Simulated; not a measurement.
Species: Md. Configuration: [Rn] 5f13 7s2.

Method: Dirac Kohn-Sham, LDA (Slater exchange, Perdew-Wang correlation), spin-unpolarised, spherical densities, finite nucleus; open shells fill j = l - 1/2 first; Fermi nuclear charge, rms radius 5.89 fm (estimated from 0.836 A^(1/3) + 0.57 fm); computed with a radial shooting solver on a logarithmic mesh with Libxc functionals.

Energy parts (Ry):
| part | energy |
|---|---|
| total | -71587.8035 |
| kinetic | 92764.2505 |
| electron-nucleus | -189611.9743 |
| Hartree | 26369.0986 |
| exchange-correlation | -1109.1784 |

Orbitals (lengths in bohr, moments of r in powers of bohr; r(90%) holds 90 % of the orbital's charge):
orbital,occ.,eigenvalue (Ry),r(90%),<r>
1s1/2,2,-10705.82,0.0221,0.01182
2s1/2,2,-2074.245,0.0777,0.04868
2p1/2,2,-2010.693,0.0666,0.03878
2p3/2,4,-1558.542,0.0819,0.05032
3s1/2,2,-538.4810,0.189,0.1274
3p1/2,2,-508.5179,0.181,0.1189
3p3/2,4,-401.8322,0.209,0.1395
3d3/2,4,-354.4312,0.186,0.1196
3d5/2,6,-334.0769,0.194,0.1255
4s1/2,2,-144.0773,0.394,0.2747
4p1/2,2,-130.0173,0.394,0.2713
4p3/2,4,-100.9083,0.448,0.3106
4d3/2,4,-78.64668,0.449,0.3038
4d5/2,6,-73.50760,0.465,0.3150
4f5/2,6,-44.13956,0.456,0.2971
4f7/2,8,-42.70302,0.463,0.3024
5s1/2,2,-33.16338,0.785,0.5564
5p1/2,2,-27.28659,0.813,0.5720
5p3/2,4,-19.63431,0.930,0.6546
5d3/2,4,-11.02379,1.04,0.7139
5d5/2,6,-9.89725,1.08,0.7422
5f5/2,6,-0.48518,1.73,1.071
5f7/2,7,-0.32770,1.83,1.122
6s1/2,2,-4.52588,1.76,1.232
6p1/2,2,-2.77456,1.99,1.375
6p3/2,4,-1.62922,2.46,1.678
6d3/2,0,-0.06170,6.40,3.722
6d5/2,0,-0.03305,7.59,4.371
7s1/2,2,-0.31637,5.60,3.760
7p1/2,0,-0.10252,7.97,5.220
7p3/2,0,-0.05430,9.94,6.508

The highest occupied level is 7s1/2 at -4.304 eV. Summed over all electrons, <r^2> = 85.69 bohr^2, which gives a Langevin (diamagnetic) susceptibility term of -67.9 x 10^-6 cm^3/mol.

The run behind this took 0.2 s on one thread (processor not recorded).
